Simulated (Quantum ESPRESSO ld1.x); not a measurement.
Question: Coulomb parameter of the 5f shell of neutral berkelium in the model configuration [Rn] 5f8 6d1 7s2, as a second difference U = [E(n + 0.25) + E(n - 0.25) - 2 E(n)] / (0.25)^2 with all orbitals relaxed. "Bare": the charge of the atom changes with n. "Screened": the 6d shell takes up the change at fixed total charge, which measures U(5f,5f) + U(6d,6d) - 2 U(5f,6d). Calculated with ld1.x of Quantum ESPRESSO 7.5: scalar-relativistic Kohn-Sham, PBEsol, spin-unpolarised, spherical densities, point nucleus. Estimate both.

Answer: U(bare) = 10.590 eV, U(screened by 6d) = 3.025 eV, against the Slater integral F0(5f,5f) = 21.026 eV with frozen orbitals. The step up makes a negative ion, whose loosely bound charge lowers the bare value.

Time and hardware: 5 timed runs behind this took 0.99 to 1.9 s of wall time each (median 1.4 s), on one thread (processor not recorded).
